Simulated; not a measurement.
Reactions of GaH5O3Si (`[OH][Ga]([OH])[O][SiH3]`).

Program: an electronic-structure code. Geometries: PBE0-D4/def2-TZVP. ΔE: electronic, gas phase. CBS: MP2 limit from def2 TZ/QZ plus the TZ coupled-cluster correction, frozen cores. This one scheme is used for every species, atoms too. Functionals use def2-TZVPP. No spin–orbit coupling; open shells (•) take unrestricted orbitals. Spin–orbit coupling would lower the free atoms: a little for O, Si; clearly for Ga. def2 core potentials past Kr. Bonds to Br, Ga, Ge, In are less sure, by a few kJ/mol each and by 10 to 20 or more in all where they break to atoms, as the def2 sets lack core-valence functions. Scalar relativity is left out up to krypton. Each species was taken in one conformer, which may not be the lowest.

```
                                                                                             reaction  CCSD(T)/CBS(def2) (kcal/mol)
`[OH][Ga]([OH])[O][SiH3]` + `C[O][GeH]([Cl])[O]C` → `C[O][GeH]([Cl])[O][SiH3]` + `C[O][Ga]([OH])[OH]`                           1.2
  `[OH][Ga]([OH])[O][SiH3]` + `[OH][In]([OH])[Br]` → `[OH][Ga]([OH])[Br]` + `[OH][In]([OH])[O][SiH3]`                           8.7
                      `[OH][Ga]([OH])[O][SiH3]` + `CCB(F)F` → `C[CH2][Ga]([OH])[OH]` + `FB(F)O[SiH3]`                         -10.8
                                                  `[OH][Ga]([OH])[O][SiH3]` → Ga• + 5 H• + 3 O• + Si•                         837.4
                                    `[OH][Ga]([OH])[O][SiH3]` + HCl → `[OH][Ga]([Cl])[O][SiH3]` + H₂O                             ?
                         `[OH][Ga]([OH])[O][SiH3]` + `NB(O)Cl` → `[OH][Ga]([Cl])[O][SiH3]` + `NB(O)O`                         -18.4
                                           `[OH][Ga]([OH])[O][SiH3]` → `[OH][Ga][O][SiH3]`• + `[OH]`•                             ?
                                    `[OH][Ga]([OH])[O][SiH3]` + CH₄ → `[CH3][Ga]([OH])[OH]` + silanol                             ?
             `[OH][Ga]([OH])[O][SiH3]` + `SC1=N[SiH2]1` → `[OH][Ga]([OH])[SH]` + `[SiH3]OC1=N[SiH2]1`                          -1.0
                                     `[OH][Ga]([OH])[O][SiH3]` + HBr → `[OH][Ga]([OH])[Br]` + silanol                         -12.9
```

(1) Fill in the missing values. (Estimate.)

Largest T1 diagnostic: 0.016, for `[OH][In]([OH])[O][SiH3]`.

## Answers

(1) The program gave: `[OH][Ga]([OH])[O][SiH3]` + HCl → `[OH][Ga]([Cl])[O][SiH3]` + H₂O: -14.0 kcal/mol; `[OH][Ga]([OH])[O][SiH3]` → `[OH][Ga][O][SiH3]`• + `[OH]`•: +111.4 kcal/mol; `[OH][Ga]([OH])[O][SiH3]` + CH₄ → `[CH3][Ga]([OH])[OH]` + silanol: +17.5 kcal/mol.

Wall times of runs on species here (2 to 13 atoms): PBE0-D4/def2-TZVPP single point (24 runs), 0.2 to 6.5 s each on 2 to 4 threads, plus one NVIDIA H100 GPU for 2 of the runs; CCSD(T)/def2-TZVPP single point (24 runs), 0.25 s to 5.3 min each on 2 to 4 threads, plus one NVIDIA H100 GPU for 9 of the runs; PBE0-D4/def2-TZVP relaxation (24 runs), 0.65 s to 2.7 min each on 2 to 4 threads, plus one NVIDIA H100 GPU for 7 of the runs; PBE0-D4/def2-TZVP vibrational analysis (15 runs), 0.8 s to 2.9 min each on 2 to 4 threads. They ran on various AMD EPYC, Arm Neoverse and Intel Xeon processors (where recorded). Some hosts and some GPUs were shared with other jobs. The program was a development build.
